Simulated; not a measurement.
Species: Bk38+. Configuration: [Kr] 4d10 4f13. Method: scalar-relativistic Kohn-Sham, r2SCAN, spin-polarised, spherical densities, finite nucleus; open shells are filled with parallel spins first (spin-orbit coupling, left out, can overturn this in heavy ions); meta-GGA in the generalised Kohn-Sham scheme; Fermi nuclear charge, rms radius 5.82 fm (estimated from 0.836 A^(1/3) + 0.57 fm); computed with a radial shooting solver on a logarithmic mesh with Libxc functionals.

X-ray form factor f0, the Fourier transform of the density (f0(0) = 59):

sin(theta)/lambda (1/angstrom),f0 (electrons)
0.05,58.930
0.1,58.721
0.15,58.376
0.2,57.896
0.25,57.289
0.3,56.559
0.4,54.760
0.5,52.570
0.6,50.066
0.8,44.462
1,38.616
1.25,31.801
1.5,26.138
2,18.763

Time and hardware: the run behind this needed 0.22 s of wall time on one thread (processor not recorded).
